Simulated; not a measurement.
The gradient vanishes at this geometry of Se2F2.

```xyz
4

Se    -0.1943     0.0000    -1.1986
Se     0.1943     0.0000     1.1986
F     -1.5406     0.0000     1.5578
F      1.5405     0.0000    -1.5579
```
Charge 0, spin multiplicity 1.

### Question
A frequency calculation with B3LYP (VWN5)-D3(BJ)/def2-TZVP, restricted as run follows. What does it show?

### Answer
First-order saddle, 130i cm⁻¹. Vibrational wavenumbers (cm⁻¹): 130i, 94, 169, 310, 650, 654. The lowest imaginary mode moves mainly F4, F3. Stepping along it and relaxing lowers the energy by 22.5 kcal/mol: the network is kept, and the end is a twisted (dihedral 89°) chain F–Se–Se–F, SMILES F[Se][Se]F (that point against this one: Se–Se 2.21 against 2.43 Å; sorted bond angles differing by up to 13°; F–Se–Se–F torsions 89° against 180°), and the point group is then C2 (minimum). The finite-difference Hessian keeps the D3 coordination weights fixed.
